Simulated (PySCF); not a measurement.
**Structure from NMR data**

The spectra below were simulated for a compound C$_{6}$H$_{8}$F$_{4}$.

$^{1}$H NMR (600 MHz, computed): δ 6.10 (m, 1H), 5.55 (m, 1H), 5.12 (m, 2H), 2.19 (m, 2H), 1.86 (m, 2H).

$^{13}$C{$^{1}$H} NMR (computed): δ 144.3 (CH), 137.1 (CH), 133.9 (C), 81.1 (CH2), 36.1 (CH2), 23.9 (CH2).

[PySCF: CAM-B3LYP/pcSseg-1 with gauge-including orbitals; structure optimised with PBE0-D3(BJ)/def2-SVP; one conformer; isolated molecule; non-relativistic Hamiltonian; one averaged value for each set of equivalent atoms]

Shifts are taken against calculated references (same method and geometry level): TMS for $^{1}$H (31.33 ppm), $^{13}$C (182.45 ppm).

Q: Which of these isomers gave the spectra?
A. C/C=C(/CF)CC(F)(F)F
B. C[C@]1(F)C[C@@H](C(F)(F)F)C1
C. C/C(=C\CF)CC(F)(F)F
D. C[C@]1(F)C[C@H](C(F)(F)F)C1
E. FC/C=C/CCC(F)(F)F
F. FC/C=C\CCC(F)(F)F

A: F. 

1. The formula gives 1 degree of unsaturation (no ring in the answer).
2. 6 carbon signals for 6 carbons: no two carbons are equivalent.
3. Carbon types of the structure: 1 × C, 2 × CH, 3 × CH2, which accounts for all hydrogens.
4. δC 144.3, 137.1: alkene CH; the olefinic region.
5. δC 133.9: CF3 carbon; 3 electronegative neighbours deshield it.
6. δC 81.1: allylic sp3 CH2 bonded to F; pulled downfield by the heteroatom.
7. δC 36.1: sp3 CH2; aliphatic region, no heteroatom directly attached.
8. δH 6.10, 5.55: hydrogen on an alkene CH; olefinic region.

The others: C[C@]1(F)C[C@@H](C(F)(F)F)C1 would give 5 carbon signals, not 6; FC/C=C/CCC(F)(F)F has carbons computed at 139.0, 136.5, 133.8, 83.9, 39.0, 29.1; C/C=C(/CF)CC(F)(F)F would give 4 signals for carbon-bound and other non-exchanging H, not 5; C/C(=C\CF)CC(F)(F)F would give 4 signals for carbon-bound and other non-exchanging H, not 5; C[C@]1(F)C[C@H](C(F)(F)F)C1 would give 5 carbon signals, not 6.

Splittings by $^{19}$F in the carbon and heteronuclear signals aren't shown, as no couplings were computed. Shifts are as computed, not scaled to solution data. Of 1211 compounds with measured shifts, 218 miss one by over three times the rms of a fit or turn the order of signals round; such compounds aren't used in these exercises. No couplings were computed; multiplicities are counted from neighbouring protons, with m where these are inequivalent, close in shift, in a saturated or five-membered ring or joined by F or P, and br s for small geminal =CH2 splittings.

Time and hardware: 6 timed runs behind this (CAM-B3LYP/pcSseg-1 NMR shielding; inputs of 18 atoms) took 34 to 88 s of wall time each (median 82 s), on one thread of Arm Neoverse N1 or Intel Xeon 6975P-C. The hosts were shared with other jobs.
